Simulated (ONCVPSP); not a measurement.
**PBEsol ONCV dataset for phosphorus (P), non-relativistic all-electron reference.**

| Item | Value |
| --- | --- |
| Element | P (Z = 15) |
| Generator | ONCVPSP 4.0.1 |
| Type | optimised norm-conserving Vanderbilt (ONCV) |
| Functional | PBEsol |
| Relativity | non-relativistic |
| Frozen core | [Ne] |
| Valence charge | 5 |
| Reference configuration | 3s1 3p4 |
| Partial waves | 3s: rc 1.20 bohr, ncon 4, nbas 7, qcut 6.7 1/bohr, 2 projectors, debl 0.9 Ha; 3p: rc 1.80 bohr, ncon 4, nbas 8, qcut 3.8 1/bohr, 2 projectors, debl 0.8 Ha; d scattering state at 0.28 Ha: rc 1.85 bohr, ncon 3, nbas 7, qcut 6.1 1/bohr, 2 projectors, debl 1.2 Ha |
| Local potential | polynomial inside 0.85 bohr (lpopt 5, dvloc0 3 Ha) |
| Core correction | Teter function, fcfact 3.5, rcfact 1.6 |

All-electron outer shells of the reference configuration (PBEsol, non-relativistic, ld1.x):

```
shell  level (eV)  outermost node (bohr)  outermost maximum (bohr)
   2s     -174.15                   0.14                      0.42
   2p     -125.84                      –                      0.36
   3s      -14.54                   0.66                      1.58
   3p       -6.05                   0.64                      1.81
```

Is a potential produced?

No. ONCVPSP 4.0.1 stopped with "optimize: ERROR ps0norm > uunorm, code will stop": the continuity conditions at rc already need more norm inside rc than the all-electron wave has, so norm conservation cannot be met. It happened in the s channel.

Cost: the ONCVPSP run behind this lasted 0.29 s of wall time on one thread (processor not recorded).
